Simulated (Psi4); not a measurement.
S₈, charge +2, singlet, at a GFN2-xTB geometry of the parent state (a state made from the parent by changing its charge); PBE0/3-21G in Psi4.

Here is a job for Psi4.
```
memory 2 GB

molecule {
2 1
S     1.75411790   -1.78962887    0.07332880
S     1.52958456   -0.06385551    1.13564303
S     1.91565693    1.61650911    0.04727578
S     0.12771566    2.07563782   -0.95606029
S    -1.36295301    1.78306853    0.41879447
S    -2.36887737    0.11051203   -0.23977795
S    -1.52527058   -1.63948521    0.44497305
S    -0.06997411   -2.09275791   -0.92417688
}

set {
  basis 3-21g
}

energy('pbe0')
print_variables()
```

What the program printed (banner, timings and long lists left out):

```
   => Loading Basis Set <=

    Name: 3-21G
    Role: ORBITAL
    Keyword: BASIS

         ---------------------------------------------------------
                                   SCF
               by Justin Turney, Rob Parrish, Andy Simmonett
                          and Daniel G. A. Smith
                              RKS Reference
         ---------------------------------------------------------

  ==> Geometry <==

    Molecular point group: c1
    Full point group: C1

    Geometry (in Angstrom), charge = 2, multiplicity = 1:

       Center              X                  Y                   Z               Mass
    ------------   -----------------  -----------------  -----------------  -----------------
         S            1.754117902500    -1.789628868750     0.073328798750    31.972071174400
         S            1.529584562500    -0.063855508750     1.135643028750    31.972071174400
         S            1.915656932500     1.616509111250     0.047275778750    31.972071174400
         S            0.127715662500     2.075637821250    -0.956060291250    31.972071174400
         S           -1.362953007500     1.783068531250     0.418794468750    31.972071174400
         S           -2.368877367500     0.110512031250    -0.239777951250    31.972071174400
         S           -1.525270577500    -1.639485208750     0.444973048750    31.972071174400
         S           -0.069974107500    -2.092757908750    -0.924176881250    31.972071174400

  Running in c1 symmetry.

  Rotational constants: A =      0.02354  B =      0.02216  C =      0.01339 [cm^-1]
  Rotational constants: A =    705.84459  B =    664.40353  C =    401.30957 [MHz]
  Nuclear repulsion = 1236.822305243623987

  Charge       = 2
  Multiplicity = 1
  Electrons    = 126
  Nalpha       = 63
  Nbeta        = 63

  ==> Algorithm <==

  SCF Algorithm Type is DF.
  DIIS enabled.
  MOM disabled.
  Fractional occupation disabled.
  Guess Type is SAD.
  Energy threshold   = 1.00e-06
  Density threshold  = 1.00e-06
  Integral threshold = 1.00e-12

  ==> Primary Basis <==

  Basis Set: 3-21G
    Blend: 3-21G
    Number of shells: 56
    Number of basis functions: 104
    Number of Cartesian functions: 104
    Spherical Harmonics?: false
    Max angular momentum: 1

  ==> DFT Potential <==

   => LibXC <=

    Version 7.1.2
    S. Lehtola, C. Steigemann, M. J. T. Oliveira, and M. A. L. Marques,  SoftwareX 7, 1–5 (2018) (10.1016/j.softx.2017.11.002)

   => Composite Functional: PBE0 <=

    PBE0 Hyb-GGA Exchange-Correlation Functional

    C. Adamo and V. Barone,  J. Chem. Phys. 110, 6158 (1999) (10.1063/1.478522)
    M. Ernzerhof and G. E. Scuseria,  J. Chem. Phys. 110, 5029 (1999) (10.1063/1.478401)

    Deriv               =              1
    GGA                 =           TRUE
    Meta                =          FALSE

    Exchange Hybrid     =           TRUE
    MP2 Hybrid          =          FALSE

   => Exchange Functionals <=

    0.7500   Perdew, Burke & Ernzerhof

   => Exact (HF) Exchange <=

    0.2500               HF

   => Correlation Functionals <=

    1.0000   Perdew, Burke & Ernzerhof

   => LibXC Density Thresholds  <==

    XC_HYB_GGA_XC_PBEH:  1.00E-15

   => Molecular Quadrature <=

    Radial Scheme          =       TREUTLER
    Pruning Scheme         =           NONE
    Nuclear Scheme         =       TREUTLER

    Blocking Scheme        =         OCTREE
    BS radius alpha        =              1
    Pruning alpha          =              1
    Radial Points          =             75
    Spherical Points       =            302
    Total Points           =         159726
    Total Blocks           =           1275
    Max Points             =            256
    Max Functions          =             80
    Weights Tolerance      =       1.00E-15

   => Loading Basis Set <=

    Name: (3-21G AUX)
    Role: JKFIT
    Keyword: DF_BASIS_SCF

  ==> Integral Setup <==

  SCF_SUBTYPE=INCORE selected. In-core MEM_DF algorithm will be used.
[...]

    J tasked:                   Yes
    K tasked:                   Yes
    wK tasked:                   No
    Algorithm:                 Core
    Schwarz Cutoff:           1E-12
    Mask sparsity (%):      14.0163
    Fitting Condition:        1E-10

   => Auxiliary Basis Set <=

  Basis Set: (3-21G AUX)
    Blend: DEF2-UNIVERSAL-JKFIT
    Number of shells: 304
    Number of basis functions: 1240
    Number of Cartesian functions: 1240
    Spherical Harmonics?: false
    Max angular momentum: 4

  Minimum eigenvalue in the overlap matrix is 2.0584677070E-02.
  Reciprocal condition number of the overlap matrix is 5.4577445982E-03.
    Using symmetric orthogonalization.

  ==> Pre-Iterations <==

  SCF Guess: Superposition of Atomic Densities via on-the-fly atomic UHF (no occupation information).

   -------------------------
    Irrep   Nso     Nmo
   -------------------------
     A        104     104
   -------------------------
    Total     104     104
   -------------------------

  ==> Iterations <==

                           Total Energy        Delta E     RMS |[F,P]|

   @DF-RKS iter SAD: -3169.19473877603923   -3.16919e+03   0.00000e+00
   @DF-RKS iter   1: -3167.56419977335418    1.63054e+00   2.80720e-03 DIIS/ADIIS
   @DF-RKS iter   2: -3167.54858735383004    1.56124e-02   3.29066e-03 DIIS/ADIIS
   @DF-RKS iter   3: -3167.61006271328370   -6.14754e-02   1.89479e-03 DIIS/ADIIS
   @DF-RKS iter   4: -3167.63847594694062   -2.84132e-02   5.39408e-04 DIIS/ADIIS
   @DF-RKS iter   5: -3167.64028479594117   -1.80885e-03   2.63261e-04 DIIS/ADIIS
   @DF-RKS iter   6: -3167.64078915481468   -5.04359e-04   1.07602e-04 DIIS/ADIIS
   @DF-RKS iter   7: -3167.64088699257991   -9.78378e-05   9.69071e-06 DIIS
   @DF-RKS iter   8: -3167.64088779468557   -8.02106e-07   2.24210e-06 DIIS
   @DF-RKS iter   9: -3167.64088783854777   -4.38622e-08   1.01775e-06 DIIS
   @DF-RKS iter  10: -3167.64088784534624   -6.79847e-09   5.10692e-07 DIIS
  Energy and wave function converged.

  ==> Post-Iterations <==

   Electrons on quadrature grid:
      Ntotal   =  126.0000635234 ; deviation = 6.352e-05

    Orbital Energies [Eh]
    ---------------------

    Doubly Occupied:

[...]
    Virtual:

[...]
    Final Occupation by Irrep:
              A
    DOCC [    63 ]
    NA   [    63 ]
    NB   [    63 ]

  @DF-RKS Final Energy: -3167.64088784534624

   => Energetics <=

    Nuclear Repulsion Energy =           1236.8223052436239868
    One-Electron Energy =               -6797.4992055513557716
    Two-Electron Energy =                2546.6930838897396825
    DFT Exchange-Correlation Energy =    -153.6570714273542819
    Empirical Dispersion Energy =           0.0000000000000000
    VV10 Nonlocal Energy =                  0.0000000000000000
    Total Energy =                      -3167.6408878453462421

Computation Completed

Properties will be evaluated at   0.000000,   0.000000,   0.000000 [a0]

Properties computed using the SCF density matrix

 Multipole Moments:

 ------------------------------------------------------------------------------------
     Multipole            Electronic (a.u.)      Nuclear  (a.u.)        Total (a.u.)
 ------------------------------------------------------------------------------------

 L = 1.  Multiply by 2.5417464519 to convert [e a0] to [Debye]
 Dipole X            :          0.3455981           -0.0000000            0.3455981
 Dipole Y            :         -0.0189106            0.0000000           -0.0189106
 Dipole Z            :         -0.3309326            0.0000000           -0.3309326
 Magnitude           :                                                    0.4788654

 ------------------------------------------------------------------------------------

  Variable Map:
  ----------------------------------------------------------------------------
[...]
  Array Variable Map:
  ----------------------------------------------------------------------------
[...]
[...]
```
